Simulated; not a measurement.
The gradient vanishes at this geometry of [Cl2HSi]+ (point group C2v).

```xyz
4

Cl    -1.7063    -0.8583     0.0302
Si    -0.0004     0.1135    -0.0008
Cl     1.7121    -0.8470    -0.0179
H     -0.0054     1.5918    -0.0115
```
Charge +1, spin multiplicity 1.

### Question
A frequency calculation with PBE/def2-TZVP, unrestricted follows. What does it show?

### Answer
Minimum. Modes (cm⁻¹): 195, 490, 564, 699, 781, 2254. No other multiplicity that converged ends lower. At this point <S²> = 0.00.
